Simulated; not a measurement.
Values are calculated unless marked as measured or tabulated.
Be3+, configuration 1s0.5 2s0.5 (fractional occupations, a model configuration).

Code: a radial shooting solver on a logarithmic mesh with Libxc functionals. Model: non-relativistic Kohn-Sham, PBE, spin-polarised, spherical densities, point nucleus; open shells are filled with parallel spins first.

Energy parts (eV):
total: -138.341
kinetic: 138.222
electron-nucleus: -274.199
Hartree: 16.182
exchange-correlation: -18.545

Orbitals (lengths in bohr, moments of r in powers of bohr; r(max) is where P^2 peaks):
| orbital | occ. | eigenvalue (eV) | <r> | r(max) | <r^4> |
|---|---|---|---|---|---|
| 1s up | 0.5 | -208.5186 | 0.3676 | 0.2440 | 0.08264 |
| 2s up | 0.5 | -45.6520 | 1.549 | 1.340 | 12.82 |

The highest occupied level is 2s up at -45.652 eV. Virial ratio -V/T = 2.00086. The density falls to 0.001 e/bohr^3 at r = 2.52 bohr. Spin moment in Bohr magnetons: 1. The spin density at the nucleus is 11.97 e/bohr^3 (1s 10.82, 2s 1.15), a Fermi contact field of 628 T. Summed over all electrons, <r^2> = 1.488 bohr^2, which gives a Langevin (diamagnetic) susceptibility term of -1.18 x 10^-6 cm^3/mol. The electron density at the nucleus is 11.97 e/bohr^3.

Timing: the calculation behind this needed 0.07 s of wall time on one thread (processor not recorded).
